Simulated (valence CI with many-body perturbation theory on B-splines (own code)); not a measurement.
The numbers below are computed, except where a source is named.
## Sensitivity of CI+MBPT for Ag XXV

Level of theory: relativistic CI+MBPT: five valence electrons over a frozen Dirac-Fock core [Ar], a basis of 6 s, 6 p, 5 d, 5 f, 1 g functions for each j, with the one-electron correlation potential Σ1 (screened to all orders), the two-electron term Σ2, the three-electron term Σ3, Breit, model QED; selected single and double excitations, second order for the rest, scaled by the run's own slope (own B-spline code, finite nucleus).

No measured spectrum was set against this ion. As an estimate, terms of the open shell hold to 2 to 4 % of their energy, and close levels can change places. Among the levels kept, up to 510 cm⁻¹ of a level comes from second order outside the variational space, and about a tenth of that is noise between levels of different J, which matters for small intervals. Only levels of the ground parity were solved; by the run's estimate the other parity begins above the list, which can be wrong where configurations are misplaced.

The reference run has the lowest level 3d⁵ ⁶S_5/2 and an ionisation energy of 1230.60 eV. Its largest variational space holds 9982 state functions.

Names give the largest LS component (configuration and term), which can be under half, so a name can repeat, a term be missing and a line seem to break the LS rules; names also repeat where a configuration has a term twice. Letters in brackets count levels of one name in rising energy.

Changed runs:
A. size limit of the variational space 10000 → 3000; second order for the rest on → off
B. size limit of the variational space 10000 → 3000
C. core polarisation of operators on → off
D. logarithmic knot step 0.27 → 1.1 (bad on purpose)

Excitation energies of the reference run in cm⁻¹, and shifts in cm⁻¹:

| Level | Reference | A | B | C | D |
| --- | --- | --- | --- | --- | --- |
| 3d⁵ ⁴G_5/2 [a] | 86383 | +1872 | +233 | 0 | -24 |
| 3d⁵ ⁴G_7/2 | 114536 | +1531 | +251 | 0 | +31 |
| 3d⁵ ⁴P_3/2 | 118566 | +83 | +229 | 0 | +20 |
| 3d⁵ ⁴G_11/2 | 118584 | -432 | +252 | 0 | +49 |
| 3d⁵ ⁴G_5/2 [b] | 123618 | +1473 | +207 | 0 | +52 |
| 3d⁵ ⁴G_9/2 | 125675 | +857 | +266 | 0 | +57 |
| 3d⁵ ⁴P_1/2 | 134770 | -2762 | +189 | 0 | +47 |
| 3d⁵ ⁴D_7/2 | 153417 | +1496 | +215 | 0 | +70 |
| 3d⁵ ⁴D_5/2 | 161654 | +2014 | +219 | 0 | +64 |
| 3d⁵ ²I_11/2 | 174705 | -115 | +388 | 0 | +108 |
| 3d⁵ ⁴D_1/2 | 175670 | -2784 | +233 | 0 | +102 |
| 3d⁵ ⁴D_3/2 | 179869 | +185 | +239 | 0 | +104 |
| Ionisation energy (eV) | 1230.60 | -0.53 | -0.015 | 0 | +0.35 |

No effect on these energies: C.

Run times: 5 timed runs behind this took 14 to 24 s of wall time each (median 19 s), on one thread of Intel Xeon 6975P-C (Granite Rapids). The hosts were shared, so the times are rough.
